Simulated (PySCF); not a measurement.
Members of one series of related molecules.

All values: CAM-B3LYP/def2-SVPD (PySCF) at PBE0-D3(BJ)/def2-SVP geometries, gas phase, one conformer each. Core orbitals are frozen in the response; Δα² is half the sum of the squared differences of the principal polarisabilities. Atoms past krypton carry effective core potentials. The calculation is non-relativistic apart from the core potentials, for selenium too.

Question: Rank by dipole moment, lowest first.
A. W(C(OH)H)(CO)5 (`[O+]#[C-]->[W](<-[C-]#[O+])(<-[C-]#[O+])(<-[C-]#[O+])(<-[C-]#[O+])<-[CH-]=[OH+]`)
B. W(SbH3)(CO)5 (`[O+]#[C-]->[W](<-[SbH3])(<-[C-]#[O+])(<-[C-]#[O+])(<-[C-]#[O+])<-[C-]#[O+]`)
C. W(H2O)(CO)5 (`[O+]#[C-]->[W](<-[OH2])(<-[C-]#[O+])(<-[C-]#[O+])(<-[C-]#[O+])<-[C-]#[O+]`)
D. W(C2H4)(CO)5 (`[O+]#[C-]->[W]1(<-[C-]#[O+])(<-[C-]#[O+])(<-[C-]#[O+])(<-[C-]#[O+])<-[CH2]=[CH2]->1`)
E. W(N2)(CO)5 (`N#[N]->[W](<-[C-]#[O+])(<-[C-]#[O+])(<-[C-]#[O+])(<-[C-]#[O+])<-[C-]#[O+]`)
F. W(SeMe2)(CO)5 (`C[Se](C)->[W](<-[C-]#[O+])(<-[C-]#[O+])(<-[C-]#[O+])(<-[C-]#[O+])<-[C-]#[O+]`)

Answer: E (1.71 D), D (2.79 D), B (4.03 D), A (4.49 D), F (5.72 D), C (6.10 D).

Question: Rank by HOMO energy, highest first.
A. `[O+]#[C-]->[W]1(<-[C-]#[O+])(<-[C-]#[O+])(<-[C-]#[O+])(<-[C-]#[O+])<-[CH2]=[CH2]->1` (W(C2H4)(CO)5)
B. `N#[N]->[W](<-[C-]#[O+])(<-[C-]#[O+])(<-[C-]#[O+])(<-[C-]#[O+])<-[C-]#[O+]` (W(N2)(CO)5)
C. `[O+]#[C-]->[W](<-[OH2])(<-[C-]#[O+])(<-[C-]#[O+])(<-[C-]#[O+])<-[C-]#[O+]` (W(H2O)(CO)5)

Answer: C (-7.40 eV), A (-7.67 eV), B (-7.99 eV).

All values together:

```csv
SMILES,formula,μ (D),HOMO (eV),LUMO (eV),α (Å³),Δα (Å³),electrons,α per electron (Å³),ΔSCF removal energy (eV)
[O+]#[C-]->[W](<-[C-]#[O+])(<-[C-]#[O+])(<-[C-]#[O+])(<-[C-]#[O+])<-[CH-]=[OH+],C6H2O6W,4.49,-7.42,-1.45,23.08,2.12,160,0.144,7.78
N#[N]->[W](<-[C-]#[O+])(<-[C-]#[O+])(<-[C-]#[O+])(<-[C-]#[O+])<-[C-]#[O+],C5N2O5W,1.71,-7.99,-1.27,22.09,0.09,158,0.140,8.39
C[Se](C)->[W](<-[C-]#[O+])(<-[C-]#[O+])(<-[C-]#[O+])(<-[C-]#[O+])<-[C-]#[O+],C7H6O5SeW,5.72,-7.37,-0.97,26.93,3.48,196,0.137,–
[O+]#[C-]->[W]1(<-[C-]#[O+])(<-[C-]#[O+])(<-[C-]#[O+])(<-[C-]#[O+])<-[CH2]=[CH2]->1,C7H4O5W,2.79,-7.67,-0.79,22.82,0.62,160,0.143,–
[O+]#[C-]->[W](<-[SbH3])(<-[C-]#[O+])(<-[C-]#[O+])(<-[C-]#[O+])<-[C-]#[O+],C5H3O5SbW,4.03,-7.78,-1.08,25.67,2.33,198,0.130,–
[O+]#[C-]->[W](<-[OH2])(<-[C-]#[O+])(<-[C-]#[O+])(<-[C-]#[O+])<-[C-]#[O+],C5H2O6W,6.10,-7.40,-1.60,20.53,6.53,154,0.133,7.84
```

Conformers: `[O+]#[C-]->[W](<-[C-]#[O+])(<-[C-]#[O+])(<-[C-]#[O+])(<-[C-]#[O+])<-[CH-]=[OH+]` (singlet state); `[O+]#[C-]->[W]1(<-[C-]#[O+])(<-[C-]#[O+])(<-[C-]#[O+])(<-[C-]#[O+])<-[CH2]=[CH2]->1` (singlet state).

A dash marks a removal energy that wasn't run or isn't settled.

Question: How closely does the mean polarisability follow the number of electrons in this set?

Answer: The correlation coefficient is 0.94; α per electron runs from 0.130 to 0.144 Å³.

Time and hardware: 6 timed runs behind this (TDDFT CAM-B3LYP/def2-SVPD; inputs of 13 to 20 atoms) needed 3.7 to 34 min of wall time each (median 12 min), on 1 to 2 threads of various AMD EPYC, Arm Neoverse and Intel Xeon processors. The hosts were shared with other jobs, which can slow a run.
